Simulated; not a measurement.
Dynamic dipole polarisability and lines of the rutherfordium ion Rf3+, [Rn] 5f14 7s1. Calculated with a radial shooting solver on a logarithmic mesh with Libxc functionals: scalar-relativistic Kohn-Sham, LDA (Slater exchange, Perdew-Wang correlation), spin-polarised, spherical densities, finite nucleus; open shells are filled with parallel spins first (spin-orbit coupling, left out, can overturn this in heavy ions); Fermi nuclear charge, rms radius of each element as measured or else 0.836 A^(1/3) + 0.57 fm. Time-dependent linear response with the Hartree and adiabatic LDA kernel, continuum included through the Sternheimer equations, no spin-orbit coupling, so fine structure and intercombination lines are absent. Lines are the poles of the dipole polarisability below minus the highest occupied eigenvalue, found on a grid refined at the orbital gaps; the lowest seven at most are given, and weak or close lines can be missed. The first line takes the name of the lowest orbital gap if no other gap lies below it; otherwise a line is named after a gap within 0.6 % of it, if that gap stands alone.

photon energy (eV)  alpha (bohr^3)
0                            14.99
2.365                        15.77
5.203                        20.24
8.041                        55.72
10.878                      -17.11
13.716                      -2.123
16.554                       2.259
19.392                       7.488
22.230                      -1.027
25.068                       2.911
27.906                       4.811

Lines (eV, oscillator strength): 9.003 (137.7 nm, 7s-7p), f = 1.12; 18.400 (67.38 nm, unassigned), f = 0.00484; 20.673 (59.97 nm, unassigned), f = 0.389. Higher lines, where found, are left out when the end of the mesh affects them. Those listed give 73 % of the static polarisability (sum of f/w^2). Orbital energy gaps for comparison: 7s-7p 8.981 eV; 5f-6d 18.670 eV; 5f-6d down 19.272 eV; 7s-8p 19.359 eV; 7s-9p 23.164 eV. At laser wavelengths: 1550 nm 15.08, 1064 nm 15.17, 780 nm 15.33, 532 nm 15.75, 355 nm 16.86, 266 nm 18.83, 193 nm 25.80 bohr^3.

Cost: the calculation behind this took 10 s of wall time on one thread (processor not recorded).
